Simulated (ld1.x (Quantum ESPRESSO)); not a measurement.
# Pa (Z = 91): TM pseudisation with PBEsol, scalar-relativistic reference atom.

Input for ld1.x (Quantum ESPRESSO) 7.5:

```
&input
   title='Pa', zed=91., rel=1, dft='PBESOL', iswitch=3,
   config='[Rn] 5f3 6d0 7s2 7p0',
   nld=4, rlderiv=3.30, eminld=-5.0, emaxld=5.0, deld=0.02
 /
 &inputp
   pseudotype=2, tm=.true., lloc=3,
   nlcc=.true., new_core_ps=.true., rcore=1.60,
   file_pseudopw='Pa.UPF', file_wfcaegen='ae.wfc', file_wfcncgen='nc.wfc', file_beta='beta', file_chi='chi'
 /
4
6S  1  0   2.00   0.00  1.95  1.95  0.0
6P  2  1   6.00   0.00  3.05  3.05  0.0
6D  3  2   0.00   0.00  2.55  2.55  0.0
5F  4  3   3.00   0.00  1.80  1.80  0.0
 &test
   configts(1)='5f3 6s2 6p6 6d0 7s2 7p0'
 /
```

Command:

```bash
ld1.x < Pa.in > Pa.out
```

Resulting log (shortened: banner, matrices, multipoles, cross overlaps and the repeated all-electron block are left out):

```
[... start of the log left out ...]
     Computing the partial wave expansion
     R is outside the sphere for l=    0 j= 0.00
     R is outside the sphere for l=    1 j= 0.00
     R is outside the sphere for l=    2 j= 0.00
       no projector for channel:   3

     ---------------------- Testing the pseudopotential ----------------------

     Pa
     scalar relativistic calculation

     atomic number is 91.00   valence charge is 13.00
     dft =PBESOL   lsd =0 sic =0 latt =0  beta=0.20 tr2=1.0E-14
     mesh =1291 r(mesh) = 100.90107 xmin = -7.00 dx = 0.01250

     n l     nl             e AE (Ry)        e PS (Ry)    De AE-PS (Ry)
     4 3     5F   1( 3.00)       -0.01812       -0.00000       -0.01812  !
     1 0     6S   1( 2.00)       -3.19957       -1.55156       -1.64801  !
     2 1     6P   1( 6.00)       -1.52547       -0.02589       -1.49958  !
     3 2     6D   1( 0.00)       -0.13089       -0.13089        0.00000
     2 0     7S   1( 2.00)       -0.28414       -0.00000       -0.28414  !
     3 1     7P   1( 0.00)       -0.07856       -0.07856        0.00000

     eps = 1.3E-03  iter =201

     Etot =  -54398.372308 Ry,  -27199.186154 Ha, -740127.560006 eV
     Etotps =  -100.964984 Ry,     -50.482492 Ha,   -1373.698590 eV

     Ekin =      41.190588 Ry,      20.595294 Ha,     560.426498 eV
     Encl =    -209.358295 Ry,    -104.679148 Ha,   -2848.464718 eV
     Ehrt =      79.583903 Ry,      39.791952 Ha,    1082.794163 eV
     Ecxc =     -36.021662 Ry,     -18.010831 Ha,    -490.099680 eV
     (Ecc =     -20.327605 Ry,     -10.163802 Ha,    -276.571154 eV)
     Epseu=      23.640482 Ry,      11.820241 Ha,     321.645147 eV

     ---------------------- End of pseudopotential test ----------------------
```

The run took about 1.8 s on one core of a shared server CPU.
